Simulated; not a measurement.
No, configuration [Rn] 5f13 7s2 7p1 (not the ground configuration).

Method: non-relativistic Kohn-Sham, BLYP, spin-polarised, spherical densities, point nucleus; open shells are filled with parallel spins first (spin-orbit coupling, left out, can overturn this in heavy ions); relativity is left out, which matters for an element this heavy; computed with a radial shooting solver on a logarithmic mesh with Libxc functionals.

Energy parts (eV):
| part | energy |
|---|---|
| total | -892394.79 |
| kinetic | 892260.59 |
| electron-nucleus | -2117468.94 |
| Hartree | 346889.20 |
| exchange-correlation | -14075.65 |

Orbitals (lengths in bohr, moments of r in powers of bohr; <r^-3> diverges for s and p1/2; r(90%) holds 90 % of the orbital's charge):
orbital,occ.,eigenvalue (eV),<r^2>,<r^-3>,r(90%)
1s up,1,-124477.1,0.0002931,-,0.0263
1s down,1,-124477.1,0.0002931,-,0.0263
2s up,1,-22044.54,0.004465,-,0.0945
2s down,1,-22044.52,0.004465,-,0.0945
2p up,3,-21404.23,0.003269,38850,0.0838
2p down,3,-21404.22,0.003269,38850,0.0838
3s up,1,-5743.201,0.02648,-,0.222
3s down,1,-5742.972,0.02648,-,0.222
3p up,3,-5422.424,0.02403,8993,0.214
3p down,3,-5422.212,0.02403,8994,0.214
3d up,5,-4822.623,0.01800,1656,0.191
3d down,5,-4822.464,0.01800,1656,0.191
4s up,1,-1525.328,0.1148,-,0.454
4s down,1,-1525.238,0.1147,-,0.454
4p up,3,-1371.686,0.1139,2443,0.455
4p down,3,-1371.591,0.1139,2443,0.455
4d up,5,-1083.620,0.1102,419.2,0.455
4d down,5,-1083.507,0.1101,419.2,0.455
4f up,7,-680.0036,0.09753,114.3,0.443
4f down,7,-679.8286,0.09752,114.3,0.443
5s up,1,-337.3722,0.4601,-,0.903
5s down,1,-336.7008,0.4599,-,0.902
5p up,3,-273.9080,0.4931,633.9,0.940
5p down,3,-273.2235,0.4930,634.4,0.940
5d up,5,-160.6684,0.5865,93.41,1.04
5d down,5,-159.9652,0.5865,93.47,1.04
5f up,7,-25.0481,1.062,15.33,1.47
5f down,6,-24.3924,1.069,15.29,1.48
6s up,1,-47.2877,2.360,-,2.07
6s down,1,-46.9250,2.370,-,2.08
6p up,3,-29.6679,2.998,92.43,2.36
6p down,3,-29.3853,3.014,91.56,2.37
7s up,1,-4.9522,18.08,-,5.83
7s down,1,-4.6235,18.09,-,5.85
7p up,1,-2.2093,29.92,6.985,7.59
7p down,0,-1.8801,31.89,6.767,7.91

The highest occupied level is 7p up at -2.209 eV. Summed over all electrons, <r^2> = 116.2 bohr^2, which gives a Langevin (diamagnetic) susceptibility term of -92.1 x 10^-6 cm^3/mol. The spin density at the nucleus is -0.3593 e/bohr^3 (1s -0.0101, 2s -0.1034, 3s -0.1867, 4s -0.0460, 5s -0.5092, 6s 0.8817, 7s -0.3856). Virial ratio -V/T = 2.00015. The electron density at the nucleus is 7.687e+05 e/bohr^3.

Time and hardware: the run behind this took 0.38 s (wall time) on one thread (processor not recorded).
